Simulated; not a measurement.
Reaction (ligand exchange at the Al–C bond): `C[CH2][Al]([CH3])[CH3]` + `O=C/C=C\O` → `[CH3][Al-]1([CH3])[O]C=CC=[O+]1` + `CC`

Calculated with an electronic-structure code (gas phase, PBE0-D4/def2-TZVP geometries, no zero-point term in ΔE). CCSD(T)/CBS adds triple-zeta CCSD(T) − MP2 to the extrapolated MP2 energy (def2 sets, frozen cores). This one scheme is used for every species. DFT in def2-TZVPP. Each species was taken in one conformer, which may not be the lowest.

```tsv
level	ΔE (kJ/mol)
revPBE-D4	-258.1
BHLYP	-292.2
CCSD/def2-SVP	-290.7
CCSD(T)/def2-TZVPP	-277.5
```

Task: What does CCSD(T)/CBS give? (Best estimate.)

Result: the program gave: -276.6 kJ/mol. The listed levels differ from it by 18.5, -15.6, -14.1, -0.9 kJ/mol.

Largest T1 diagnostic among the species: 0.018.

The D4 term adds −7.9 kJ/mol with B3LYP and −4.5 kJ/mol with PBE0; it sums over pairs of atoms, weighted by their polarisabilities, and B3LYP, whose exchange is more repulsive, gets the larger term. From PBE to PBE0 (25 % exact exchange), in def2-TZVPP and without D4, ΔE moves by −15.0 kJ/mol.

CCSD(T)/CBS has its own doubt, a few kJ/mol and more with outer-core shells, so smaller differences from it don't rank the levels.

B3LYP here is the variant with VWN-RPA as its local correlation; programs differ in this.

Wall times of runs on species here (8 to 17 atoms): revPBE-D4/def2-TZVPP single point (4 runs), 0.6 to 2.9 s each on 2 to 4 threads, plus one NVIDIA H100 GPU for one of the runs; PBE0-D4/def2-TZVP vibrational analysis (3 runs), 20 s to 4.8 min each on 2 to 4 threads. They ran on AMD EPYC 7R13 or Arm Neoverse V1 (where recorded). Some hosts and some GPUs were shared with other jobs. The program was a development build.
